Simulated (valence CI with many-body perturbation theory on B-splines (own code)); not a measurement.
## Hyperfine factors and g values of Db LXVI

Computed by configuration interaction combined with many-body perturbation theory (CI+MBPT): four valence electrons over a frozen Dirac-Fock core [Kr], a basis of 7 s, 7 p, 8 d, 6 f, 4 g, 1 h functions for each j, with the one-electron correlation potential Σ1, the two-electron term Σ2, the three-electron term Σ3, Breit, model QED; selected CI, second order for the rest, scaled by the run's own slope (own B-spline code, finite nucleus).

No measured spectrum was set against this ion. As an estimate, large intervals hold to a few tenths of a per cent, small ones and those within an open d or f shell to about a per cent. Excitations out of the core, of the other parity, are not computed and may begin above about 228 eV (a cautious bound); beyond it only levels of the ground parity were kept, without lifetimes.

A/g_I is the dipole constant over the nuclear g factor μ/I (μ in nuclear magnetons, uniformly magnetised nucleus), B/Q the quadrupole constant per barn. Both hold the static response of the core; the bare values leave it out. Large factors of s and p1/2 electrons are usually good to 5 to 10 %; those of open d and f shells near neutrality can be off by tens of per cent, and small factors of p3/2, d and f electrons come from cancelling terms and can be off by a factor of two or in sign, in half-filled shells by more. B is blank for J = 1/2, where it vanishes, and for nearly pure S terms. Energies count from the lowest level. Levels with J = 0 are left out.

Levels are named by their leading jj configuration (3d3/2^4 stands for four electrons in 3d with j = 3/2), which in mixed levels can hold well under half, so a name can repeat and another be missing. Letters in brackets count levels of one name in rising energy.

| Level | E (eV) | g | A/g_I (MHz) | A/g_I bare | B/Q (MHz/b) | B/Q bare |
| --- | --- | --- | --- | --- | --- | --- |
| (4d3/2^3 4d5/2) J=1 | 108.61 | 1.491 | -17300 | -12900 | 18200 | 17300 |
| (4d3/2^3 4d5/2) J=4 | 116.66 | 1.046 | 68900 | 69500 | -2910 | -4100 |
| (4d3/2^3 4d5/2) J=2 | 119.18 | 1.164 | 46200 | 47800 | 88000 | 85200 |
| (4d3/2^3 4d5/2) J=3 | 120.96 | 1.084 | 62200 | 63200 | 68900 | 66200 |
| (4d3/2^2 4d5/2^2) J=2 [a] | 222.37 | 1.354 | 5260 | 8350 | 36400 | 35200 |
| (4d3/2^2 4d5/2^2) J=4 [a] | 225.20 | 1.127 | 53600 | 55000 | -36400 | -36000 |
| (4d3/2^2 4d5/2^2) J=3 [a] | 226.19 | 1.195 | 39100 | 41000 | 13200 | 12700 |
| (4d3/2^2 4d5/2^2) J=5 | 228.63 | 1.081 | 60900 | 61800 | 57500 | 55100 |
| (4d3/2^2 4d5/2^2) J=6 | 230.89 | 1.060 | 65800 | 66600 | 74800 | 71700 |
| (4d3/2^2 4d5/2^2) J=1 | 232.17 | 1.013 | 77300 | 77800 | 15300 | 14600 |
| (4d3/2^2 4d5/2^2) J=3 [b] | 233.39 | 1.031 | 72900 | 73500 | 9860 | 9480 |
| (4d3/2^2 4d5/2^2) J=4 [b] | 234.58 | 1.030 | 70600 | 71100 | -8840 | -8030 |
| (4d3/2^2 4d5/2^2) J=2 [b] | 235.54 | 1.060 | 65500 | 66300 | 41900 | 40400 |
| (4d3/2^2 4d5/2^2) J=2 [c] | 243.53 | 0.949 | 89000 | 88800 | -13300 | -13100 |
| (4d3/2^2 4d5/2^2) J=4 [c] | 246.72 | 1.164 | 46100 | 47800 | 110000 | 106000 |
| (4d3/2^2 4d5/2^2) J=2 [d] | 255.48 | 1.071 | 65200 | 66100 | -57100 | -54900 |
| (4d3/2 4d5/2^3) J=4 [a] | 339.46 | 1.183 | 41000 | 42700 | -76500 | -74300 |
| (4d3/2 4d5/2^3) J=3 [a] | 339.97 | 1.242 | 26800 | 28900 | 11400 | 11400 |
| (4d3/2 4d5/2^3) J=1 [a] | 343.23 | 1.090 | 52900 | 53700 | 25200 | 23900 |
| (4d3/2 4d5/2^3) J=5 | 344.73 | 1.131 | 51800 | 53200 | -47800 | -46400 |
| (4d3/2 4d5/2^3) J=6 | 345.20 | 1.085 | 59800 | 60800 | 96000 | 93300 |
| (4d3/2 4d5/2^3) J=2 [a] | 349.55 | 1.045 | 70100 | 70700 | 52600 | 50100 |
| (4d3/2 4d5/2^3) J=3 [b] | 350.82 | 1.081 | 61100 | 62100 | 14000 | 14300 |
| (4d3/2 4d5/2^3) J=1 [b] | 360.02 | 1.365 | 9860 | 13300 | -50900 | -48800 |
| (4d3/2 4d5/2^3) J=3 [c] | 360.35 | 1.053 | 66500 | 67100 | 92900 | 89200 |
| (4d3/2 4d5/2^3) J=4 [b] | 360.59 | 1.050 | 67000 | 67600 | 91500 | 88800 |
| (4d3/2 4d5/2^3) J=2 [b] | 362.31 | 1.114 | 55100 | 56300 | -124000 | -119000 |

Time and hardware: the run behind this needed 43 s on one thread of Intel Xeon at 2.3 GHz. The host was shared, so the time is rough.
